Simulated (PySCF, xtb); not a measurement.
C₂H₈ClNSi, SMILES C[C@H](N)[SiH2]Cl.

GFN2-xTB (xtb) at its own geometry gives an orbital gap of 4.58 eV and a dipole moment of 2.03 D.

The structure is a stationary point at B3LYP-D3(BJ)/def2-SVP. The structure was generated by enumeration; whether it is a known compound was not checked. The values are those of a single conformer.

Problem. What does PBE0/def2-TZVP run with PySCF give? (An estimate is asked for; the answer gives what the named calculation found.)

Solution. gap 7.27 eV (levels -7.06 and 0.20 eV), dipole 2.18 D.
